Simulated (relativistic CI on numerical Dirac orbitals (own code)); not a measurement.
# Forbidden transitions in Db97+

These numbers are calculated, not measured: Dirac-Coulomb-Breit CI, separate exchange-only KLI orbitals for each configuration, QED by a radiative potential, unscaled Slater integrals (own radial code, finite nucleus).

Configurations in the expansion (outside the closed core 1s2): 2s²2p⁴, 2s2p⁵, 2p⁶, 2s²2p³3s, 2s²2p³3p, 2s²2p³3d, 2p⁵3s, 2p⁵3p, 2s2p⁴3s, 2p⁵3d, 2s2p⁴3p, 2s²2p³4s, 2s2p⁴3d, 2s²2p³4p, 2s²2p³4d, 2s²2p³4f. Levels of other configurations are missing.

```tsv
λ vac (nm)	Lower	Upper	Type	A (s⁻¹)	E lower (eV)	E upper (eV)
0.04571	2s²2p⁴ ³P2 [1]	2s²2p³3p ³P2 [77]	E2	4.25e+12	0.0	27122.9
0.04572	2s²2p⁴ ³P2 [1]	2s²2p³3p ³P0 [76]	E2	1.16e+13	0.0	27121.1
0.04572	2s²2p⁴ ³P2 [1]	2s²2p³3p ⁵P3 [75]	E2	5.20e+12	0.0	27119.3
0.04664	2s²2p⁴ ³P2 [1]	2s²2p³4f ³F3 [73]	E2	4.35e+13	0.0	26581.4
0.04665	2s²2p⁴ ³P2 [1]	2s²2p³4f ³F4 [71]	E2	7.27e+13	0.0	26580.0
0.04682	2s²2p⁴ ¹S0 [2]	2s²2p³4f ¹D2 [74]	E2	3.98e+13	106.5	26587.7
0.04729	2s²2p⁴ ³P2 [1]	2s²2p³4p ³P0 [58]	E2	1.08e+13	0.0	26220.2
0.04735	2s²2p⁴ ³P2 [1]	2s²2p³4p ³P1 [56]	E2	3.93e+12	0.0	26186.1
0.04735	2s²2p⁴ ³P2 [1]	2s²2p³4p ³D3 [55]	E2	4.04e+12	0.0	26184.5
0.06202	2s²2p⁴ ³P2 [1]	2s²2p³3d ³F°4 [23]	M2	1.28e+12	0.0	19992.5
0.06378	2s²2p⁴ ³P2 [1]	2s²2p³3p ³P0 [18]	E2	2.32e+13	0.0	19440.8
0.06409	2s²2p⁴ ³P2 [1]	2s²2p³3p ³P1 [16]	E2	9.15e+12	0.0	19346.4
0.06409	2s²2p⁴ ³P2 [1]	2s²2p³3p ³D3 [15]	E2	9.14e+12	0.0	19344.1
0.06411	2s²2p⁴ ³P1 [3]	2s²2p³3p ⁵P3 [75]	E2	2.47e+12	7780.7	27119.3
0.06415	2s²2p⁴ ¹D2 [4]	2s²2p³3p ³P0 [76]	E2	4.41e+12	7793.5	27121.1
0.06415	2s²2p⁴ ¹D2 [4]	2s²2p³3p ⁵P3 [75]	E2	2.07e+12	7793.5	27119.3
0.06428	2s²2p⁴ ¹S0 [2]	2s²2p³3p ³P2 [17]	E2	4.62e+12	106.5	19394.8
0.07175	2s²2p⁴ ¹D2 [4]	2s²2p³3p ³P0 [38]	E2	1.02e+13	7793.5	25073.1
0.07213	2s²2p⁴ ³P1 [3]	2s²2p³3p ³D1 [37]	E2	5.08e+12	7780.7	24970.1
0.07214	2s2p⁵ ³P°2 [5]	2s2p⁴3p ³P°0 [54]	E2	1.02e+13	8500.1	25686.7
0.07214	2s²2p⁴ ³P1 [3]	2s²2p³3p ³P2 [36]	M1	5.86e+11	7780.7	24966.5
0.07214	2s²2p⁴ ³P1 [3]	2s²2p³3p ³P2 [36]	E2	2.22e+12	7780.7	24966.5
0.07218	2s²2p⁴ ¹D2 [4]	2s²2p³3p ³D1 [37]	M1	1.03e+12	7793.5	24970.1
0.07218	2s²2p⁴ ¹D2 [4]	2s²2p³3p ³D1 [37]	E2	5.08e+12	7793.5	24970.1
0.07220	2s²2p⁴ ¹D2 [4]	2s²2p³3p ³P2 [36]	M1	7.50e+11	7793.5	24966.5
0.07220	2s²2p⁴ ¹D2 [4]	2s²2p³3p ³P2 [36]	E2	6.90e+12	7793.5	24966.5
0.07253	2s²2p⁴ ³P2 [1]	2s²2p³3p ³P1 [13]	M1	2.01e+12	0.0	17095.0
0.07253	2s²2p⁴ ³P2 [1]	2s²2p³3p ³P1 [13]	E2	9.98e+12	0.0	17095.0
0.07253	2s²2p⁴ ³P2 [1]	2s²2p³3p ³D2 [12]	M1	1.20e+12	0.0	17093.3
0.07253	2s²2p⁴ ³P2 [1]	2s²2p³3p ³D2 [12]	E2	1.39e+13	0.0	17093.3
0.07256	2s²2p⁴ ³P1 [3]	2s²2p³3p ³F3 [35]	E2	1.97e+12	7780.7	24868.3
0.07260	2s²2p⁴ ³P1 [3]	2s²2p³3p ³F2 [34]	E2	8.64e+12	7780.7	24859.5
0.07261	2s²2p⁴ ¹D2 [4]	2s²2p³3p ³F3 [35]	E2	1.18e+13	7793.5	24868.3
0.07262	2s²2p⁴ ³P1 [3]	2s²2p³3p ⁵P1 [33]	E2	1.98e+12	7780.7	24854.7
0.07262	2s²2p⁴ ³P1 [3]	2s²2p³3p ⁵P1 [33]	M1	2.02e+12	7780.7	24854.7
0.07265	2s²2p⁴ ¹D2 [4]	2s²2p³3p ³F2 [34]	M1	1.45e+12	7793.5	24859.5
0.07267	2s²2p⁴ ¹D2 [4]	2s²2p³3p ⁵P1 [33]	E2	1.98e+12	7793.5	24854.7
0.07299	2s²2p⁴ ¹S0 [2]	2s²2p³3p ³D2 [12]	E2	3.86e+12	106.5	17093.3
0.15718	2s²2p⁴ ³P1 [3]	2s²2p⁴ ³P0 [7]	M1	7.66e+12	7780.7	15668.6
0.15909	2s²2p⁴ ³P2 [1]	2s²2p⁴ ¹D2 [4]	M1	1.86e+12	0.0	7793.5
0.15935	2s²2p⁴ ³P2 [1]	2s²2p⁴ ³P1 [3]	M1	3.12e+12	0.0	7780.7
0.15946	2s²2p³3p ³D3 [15]	2s²2p³3p ⁵P3 [75]	M1	3.05e+12	19344.1	27119.3
0.15965	2s²2p³3p ³D2 [12]	2s²2p³3p ³F2 [34]	M1	2.71e+12	17093.3	24859.5
0.15978	2s²2p³3p ³P1 [13]	2s²2p³3p ⁵P1 [33]	M1	3.10e+12	17095.0	24854.7
0.16156	2s²2p⁴ ¹S0 [2]	2s²2p⁴ ³P1 [3]	M1	1.21e+12	106.5	7780.7
```

Terms are leading LS components. Brackets give the number of a level in order of energy, since labels repeat. The list gives strong lines, with weight on those to low levels, among the lowest 200 of 342 levels, so that lines to higher ones, which can be the strongest, are missing. Levels whose partners in the same complex of configurations lie outside the list can be far off, and so can their lines. Rates are taken at the computed energies, electric ones in the length gauge.

At this charge energies of transitions that change n are usually good to better than 1 %, and those within a shell (Δn = 0) to a few per cent.

LS names give the leading component of a level, which can be under half, so a name can repeat, a term be missing and a line seem to break the LS rules.

Timing: the calculation behind this took 1.1 s of wall time on one thread (processor not recorded).
